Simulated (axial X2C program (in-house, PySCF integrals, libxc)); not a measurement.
# Which molecule has these constants?

All values come from calculations with an in-house all-electron X2C program for linear molecules (integrals from PySCF), spin-free (one-electron X2C) or two-component (2c: spin–orbit coupling with atomic mean-field Coulomb and Gaunt terms, which also bring small scalar terms), in Dyall basis sets with cores contracted in-house; open shells are unrestricted.

A two-component CCSD(T) calculation in a Dyall 3-zeta basis gave Re = 3.701 Å, ωe = 183.3 cm⁻¹, De = 0.66 eV, Ω = 0.

**Question.** Which molecule is it?
A. LiFr
B. FrH
C. NaFr

**Answer.** A. The others have FrH 2.541 Å and 895.0 cm⁻¹ (Ω = 0); NaFr 3.854 Å and 96.4 cm⁻¹ (Ω = 0).

Frozen shells (counts by l): LiFr Fr 5s4p3d1f, Li 1s, 10 electrons correlated; FrH Fr 5s4p3d1f, H none, 10 electrons correlated; NaFr Fr 5s4p3d1f, Na 1s, 18 electrons correlated. Coupled cluster in natural virtuals with an MP2 remainder. Where the outer core of a metal is frozen, bonds come out longer and ionisation energies lower.

Each entry is the lowest single determinant of a limited PBE0 search at one distance. De goes to single-determinant-based atoms at the same level (for ions the charge split of lowest energy) and is withheld (n/a) where an atom does not fit its ground term or J level. Main or longest-lived isotopes.

Timing: 3 timed runs behind this (inputs of 2 atoms) needed 20 s to 3.1 min of wall time each, on 1 to 2 threads of Arm Neoverse V1 or Arm Neoverse V2. The hosts were shared with other jobs.
